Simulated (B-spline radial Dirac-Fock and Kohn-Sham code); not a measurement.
Magnetic form factor of the 5f shell of Pu

System: neutral plutonium in the configuration [Rn] 5f6 7s1 7p1 (not the ground configuration).

Input file task.json (cfg lists n, l and occupation; rrms is the nuclear radius in fm):

```json
{"items": [{
  "Z": 94,
  "q": 0,
  "cfg": [[1, 0, 2], [2, 0, 2], [2, 1, 6], [3, 0, 2], [3, 1, 6], [3, 2, 10], [4, 0, 2], [4, 1, 6], [4, 2, 10], [4, 3, 14], [5, 0, 2], [5, 1, 6], [5, 2, 10], [5, 3, 6], [6, 0, 2], [6, 1, 6], [7, 0, 1], [7, 1, 1]],
  "A": 244,
  "rrms": 5.8948,
  "do": ["scatter"],
  "s": [0.0, 0.09, 0.11, 0.14, 0.17, 0.21, 0.25, 0.31, 0.38, 0.46, 0.57, 0.69, 0.84, 1.03, 1.25, 1.53, 1.87, 2.28, 2.78, 3.39, 4.14, 5.06, 6.17],
  "pz": [0, 0.1, 0.2, 0.3, 0.4, 0.5, 0.6, 0.8, 1.0, 1.2, 1.4, 1.6, 1.8, 2.0, 2.5, 3.0, 4.0, 5.0, 7.0, 10.0, 15.0, 20.0, 30.0, 40.0, 60.0, 100.0],
  "hv_scatter": [1000, 2000, 20000, 50000, 100000, 200000, 500000, 1000000]
}]}
```

Run with: `python xray_run.py task.json out`

Level of theory: relativistic Hartree-Fock (Dirac-Fock) wave functions, averaged over the configuration; a B-spline atomic structure program. ⟨j_K⟩ is the integral of the 5f radial density with the spherical Bessel function j_K(4πsr), s = sin θ/λ.

```
s (Å⁻¹)     ⟨j0⟩     ⟨j2⟩    ⟨j4⟩    ⟨j6⟩
      0   1.0000   0.0000  0.0000  0.0000
   0.09   0.8712   0.0494  0.0015  0.0000
   0.11   0.8160   0.0692  0.0031  0.0001
   0.14   0.7243   0.1001  0.0070  0.0005
   0.17   0.6280   0.1296  0.0127  0.0011
   0.21   0.5020   0.1629  0.0229  0.0029
   0.25   0.3864   0.1867  0.0351  0.0056
   0.31   0.2420   0.2041  0.0546  0.0118
   0.38   0.1208   0.2006  0.0752  0.0211
   0.46   0.0364   0.1760  0.0921  0.0327
   0.57  -0.0136   0.1275  0.1014  0.0473
   0.69  -0.0207   0.0762  0.0962  0.0580
   0.84  -0.0054   0.0302  0.0766  0.0624
   1.03   0.0138   0.0023  0.0470  0.0565
   1.25   0.0212  -0.0038  0.0203  0.0416
   1.53   0.0160   0.0022  0.0031  0.0222
```

Radial moments of the shell: ⟨r²⟩ = 2.377, ⟨r⁴⟩ = 13.57, ⟨r⁶⟩ = 173.5 in powers of bohr.

Values without a named source are computed, but for edge energies of neutral atoms, which are taken from tables.
